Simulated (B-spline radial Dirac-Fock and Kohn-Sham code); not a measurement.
## Md⁷⁴⁺: scattering cross sections and density moments

System: Md⁷⁴⁺, configuration [Ar] 3d9.

These are calculated numbers from a radial atomic solver; the model is Dirac-Fock densities.

```
Sum of ⟨r⟩                          : 2.480 bohr
Sum of ⟨r²⟩                         : 0.3194 bohr²
Sum of ⟨1/r⟩                        : 735.66 per bohr
Langevin diamagnetic susceptibility : -0.253 × 10⁻⁶ cm³/mol
Lamb shielding (α²/3)Σ⟨1/r⟩         : 13060 ppm
```

Coherent scattering is the Thomson cross section weighted by f₀², without anomalous dispersion; incoherent scattering is Klein-Nishina weighted by S. The Lamb formula is the non-relativistic shielding expression. Electron correlation is left out. A dash stands where the photon energy is too low for the impulse approximation behind that column.

| hν (keV) | coherent (b) | incoherent (b) | incoherent per electron (b) |
| --- | --- | --- | --- |
| 8.0478 | 467.7 | – | – |
| 10 | 458.7 | – | – |
| 17.4793 | 411.7 | – | – |
| 20 | 392.8 | – | – |
| 50 | 190.0 | – | – |
| 100 | 74.88 | 7.278 | 0.270 |
| 200 | 25.18 | 8.229 | 0.305 |
| 500 | 5.116 | 7.051 | 0.261 |

Incoherent scattering overtakes coherent scattering between 200 and 500 keV.
